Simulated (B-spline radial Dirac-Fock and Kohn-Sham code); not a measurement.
## Photoemission from Cm⁵⁺ at 9190 eV, detector at θ = 30°, φ = 0°

System: Cm⁵⁺, configuration 1s2 2s2 2p6 3s2 3p6 3d10 4s2 4p6 4d10 4f14 5s2 5p6 5d10 5f5 6s2 6p6. Calculated with a radial atomic solver, using Dirac-Hartree-Slater photoionisation with a Latter tail; cross sections with all multipoles, angular parameters from the dipole term and its interference with E2. Thresholds are orbital energies of the model. For linearly polarised light dσ/dΩ = σ/(4π) [1 + β P₂(cos θ) + (δ + γ cos²θ) sin θ cos φ], with θ from the polarisation vector and φ the angle between the beam and the projection of the electron momentum on the plane normal to the polarisation. The dipole factor is 1 + βP₂ and the non-dipole term is the rest of the bracket. Open shells are filled statistically over j.

```csv
subshell,threshold (eV),σ (kb),β,γ,δ,dipole factor,non-dipole term,dσ/dΩ (kb/sr)
3s,6378.3,6.09,1.73,0.87,-0.005,2.083,+0.323,1.17
3p1/2,6011.4,9.30,1.51,0.12,0.002,1.941,+0.046,1.47
3p3/2,4893.5,19.3,1.59,-0.09,0.023,1.994,-0.021,3.04
3d3/2,4301.7,17.6,1.30,0.48,0.129,1.810,+0.244,2.88
3d5/2,4079.5,22.4,1.25,0.66,0.122,1.781,+0.308,3.73
4s,1729.0,2.03,1.78,0.11,-0.008,2.113,+0.037,0.347
4p1/2,1558.2,2.69,1.68,0.05,-0.012,2.048,+0.014,0.442
4p3/2,1258.6,5.09,1.75,0.09,0.024,2.092,+0.045,0.865
4d3/2,983.9,3.74,1.42,0.87,0.106,1.887,+0.381,0.675
4d5/2,929.2,4.76,1.28,0.97,0.111,1.798,+0.421,0.841
4f5/2,566.2,0.857,0.90,1.48,0.329,1.562,+0.721,0.156
4f7/2,551.2,1.03,0.86,1.49,0.340,1.534,+0.730,0.185
5s,448.0,0.570,1.79,0.01,-0.009,2.118,0.000,0.0961
5p1/2,378.4,0.698,1.70,0.09,-0.012,2.061,+0.029,0.116
5p3/2,302.5,1.27,1.77,0.15,0.024,2.107,+0.068,0.221
5d3/2,198.8,0.781,1.43,0.94,0.100,1.896,+0.404,0.143
5d5/2,187.2,0.985,1.27,1.03,0.108,1.796,+0.439,0.175
5f5/2,72.68,0.0418,0.89,1.49,0.322,1.556,+0.719,0.00757
5f7/2,70.86,0.0495,0.84,1.50,0.334,1.527,+0.728,0.00889
6s,117.9,0.130,1.79,-0.01,-0.009,2.119,-0.007,0.0219
6p1/2,95.40,0.142,1.70,0.11,-0.012,2.064,+0.033,0.0237
6p3/2,80.35,0.248,1.78,0.16,0.024,2.111,+0.073,0.0431
```
